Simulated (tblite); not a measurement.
Record of a relaxation.

C6H15AlSi.
Numbering: `[CH3:1][CH2:2][Al:3]1[CH2:4][CH2:5][SiH2:6][CH2:7][CH2:8]1` (hydrogens: H9, H10, H11 on C1; H12, H13 on C2; H14, H15 on C4; H16, H17 on C5; H18, H19 on Si6; H20, H21 on C7; H22, H23 on C8)

Computed with GFN2-xTB (tblite), gas phase: L-BFGS steps from a force-field or distance-geometry start until the largest atomic force falls under 0.01 eV/Å. 4 of its 158 geometries are shown.

Step 0: E = -630.9950 eV, largest atomic force 3.022 eV/Å
```
atom  x, y, z in Å  |  force x, y, z in eV/Å
C1      3.296    0.908    0.036    0.402   0.923  -0.211
C2      2.547   -0.334   -0.366   -0.484  -1.157   0.455
Al3     0.664   -0.308    0.294    0.063   0.015  -1.184
C4     -0.443   -1.895   -0.121    1.531  -0.394  -0.022
C5     -1.867   -1.584   -0.466   -0.981  -2.166  -1.074
Si6    -2.622   -0.164    0.400   -2.230  -0.403   0.818
C7     -1.723    1.416    0.452   -0.821   2.788   0.828
C8     -0.253    1.434    0.242    1.748   0.559   0.071
H9      2.600    1.787    0.023    0.671  -0.548   0.226
H10     3.775    0.796    1.019   -0.269   0.260  -0.326
H11     4.068    1.100   -0.724    0.040   0.199   0.438
H12     2.555   -0.405   -1.472    0.024  -0.349   0.499
H13     2.993   -1.265    0.085    0.150   0.581  -0.741
H14    -0.331   -2.652    0.681   -0.358  -0.034  -0.278
H15     0.004   -2.354   -1.028    0.207  -0.102   0.450
H16    -2.453   -2.488   -0.154   -0.001   0.572  -0.414
H17    -2.010   -1.543   -1.581    0.218   0.183   0.951
H18    -3.924    0.088   -0.255   -0.006  -0.011  -0.012
H19    -2.973   -0.552    1.791    0.172  -0.053  -0.050
H20    -2.178    2.114   -0.284   -0.004  -0.271   0.415
H21    -1.912    1.905    1.453   -0.185  -0.450  -0.832
H22     0.229    2.099    0.993   -0.114   0.113  -0.311
H23    -0.046    1.924   -0.733    0.228  -0.255   0.305
```

Step 52: E = -631.8776 eV, largest atomic force 0.053 eV/Å
```
atom  x, y, z in Å  |  force x, y, z in eV/Å
C1      3.348    0.912    0.024   -0.021  -0.022   0.002
C2      2.601   -0.333   -0.481   -0.028  -0.017  -0.022
Al3     0.636   -0.312   -0.075   -0.014  -0.014   0.010
C4     -0.483   -1.970   -0.045    0.014   0.033  -0.011
C5     -1.868   -1.549   -0.582    0.005   0.043   0.028
Si6    -2.677   -0.240    0.539   -0.036  -0.006   0.026
C7     -1.814    1.463    0.454   -0.014  -0.031  -0.019
C8     -0.288    1.456    0.184    0.028  -0.022   0.009
H9      2.849    1.817   -0.324    0.046   0.010   0.022
H10     3.363    0.934    1.113   -0.012   0.021  -0.001
H11     4.380    0.933   -0.330   -0.018   0.006   0.006
H12     2.755   -0.402   -1.569    0.011  -0.017  -0.023
H13     3.078   -1.237   -0.075    0.023   0.015   0.011
H14    -0.617   -2.416    0.951    0.002  -0.008  -0.010
H15    -0.072   -2.778   -0.667    0.006  -0.019  -0.030
H16    -2.532   -2.414   -0.667    0.009  -0.018   0.014
H17    -1.752   -1.151   -1.595   -0.013   0.017  -0.002
H18    -4.078   -0.048    0.124   -0.007  -0.031   0.021
H19    -2.637   -0.752    1.923   -0.010   0.029  -0.023
H20    -2.311    2.054   -0.317   -0.014  -0.002  -0.040
H21    -2.022    1.982    1.391    0.014   0.009   0.002
H22     0.220    1.992    1.000    0.019   0.023   0.044
H23    -0.082    2.087   -0.694    0.010   0.003  -0.013
```

Step 105: E = -631.9976 eV, largest atomic force 0.029 eV/Å
```
atom  x, y, z in Å  |  force x, y, z in eV/Å
C1      3.323    0.920    0.067   -0.004  -0.006  -0.006
C2      2.612   -0.322   -0.495   -0.014  -0.005  -0.001
Al3     0.628   -0.258   -0.191    0.001  -0.004  -0.002
C4     -0.511   -1.907   -0.311    0.017   0.002   0.009
C5     -2.007   -1.574   -0.486    0.013   0.009   0.009
Si6    -2.591   -0.204    0.702    0.013  -0.004   0.017
C7     -1.797    1.437    0.147    0.005  -0.012  -0.006
C8     -0.268    1.456    0.352   -0.009   0.014   0.024
H9      2.962    1.823   -0.423    0.003   0.005  -0.006
H10     3.133    1.026    1.135   -0.011  -0.016   0.002
H11     4.403    0.864   -0.080    0.011   0.003  -0.011
H12     2.876   -0.426   -1.558    0.000   0.009  -0.003
H13     3.032   -1.220   -0.016    0.004  -0.006   0.004
H14    -0.404   -2.488    0.619    0.013   0.006  -0.007
H15    -0.194   -2.599   -1.107    0.010   0.000   0.017
H16    -2.610   -2.477   -0.355   -0.018   0.006   0.003
H17    -2.177   -1.240   -1.513   -0.010   0.007  -0.008
H18    -4.057   -0.094    0.660   -0.004   0.005  -0.011
H19    -2.167   -0.517    2.080   -0.009  -0.005  -0.016
H20    -2.014    1.584   -0.914    0.005  -0.001   0.001
H21    -2.259    2.278    0.672    0.000  -0.003  -0.004
H22    -0.073    1.611    1.427   -0.015  -0.003   0.000
H23     0.154    2.350   -0.131    0.000  -0.001  -0.002
```

Step 157: E = -632.0079 eV, largest atomic force 0.010 eV/Å
```
atom  x, y, z in Å  |  force x, y, z in eV/Å
C1      3.389    0.893   -0.032   -0.001   0.001   0.004
C2      2.575   -0.274   -0.615   -0.008   0.003  -0.001
Al3     0.640   -0.225   -0.085    0.006  -0.005  -0.006
C4     -0.470   -1.894   -0.126    0.006   0.004   0.004
C5     -1.942   -1.594   -0.474    0.004   0.004   0.005
Si6    -2.677   -0.188    0.579   -0.002   0.004   0.008
C7     -1.789    1.442    0.147   -0.005  -0.005  -0.002
C8     -0.297    1.438    0.539   -0.007  -0.004   0.004
H9      2.998    1.847   -0.382    0.000  -0.004   0.003
H10     3.335    0.891    1.056    0.000   0.006   0.001
H11     4.439    0.832   -0.320    0.001   0.001  -0.002
H12     2.715   -0.284   -1.706   -0.001   0.000  -0.007
H13     3.014   -1.223   -0.269    0.006   0.001   0.002
H14    -0.449   -2.384    0.860   -0.005  -0.005  -0.002
H15    -0.074   -2.652   -0.821   -0.006  -0.001   0.001
H16    -2.548   -2.498   -0.363   -0.006  -0.003  -0.002
H17    -2.007   -1.310   -1.528   -0.004   0.000  -0.005
H18    -4.112   -0.052    0.284    0.004  -0.003  -0.001
H19    -2.501   -0.488    2.012   -0.002  -0.001  -0.007
H20    -1.874    1.610   -0.930    0.005  -0.004   0.005
H21    -2.303    2.280    0.627    0.007  -0.004  -0.004
H22    -0.240    1.491    1.638    0.002   0.009   0.004
H23     0.173    2.370    0.191    0.005   0.005  -0.001
```

Question: Summarise the path.

Answer: The energy falls by 23.36 kcal/mol from step 0 to step 157; nine tenths of that is first reached at step 76. It falls at every step. The largest force goes from 3.022 to 0.010 eV/Å. Among the bonds Si6–C7 changes most, from 1.818 to 1.905 Å; the atoms move by 0.528 Å rms after alignment.

The cost below is that of the whole relaxation. Hardware: one thread, Intel Xeon at 2.50 GHz (x86_64), no GPU, shared host. Cost: 6.2 s wall, 5.1 s CPU.
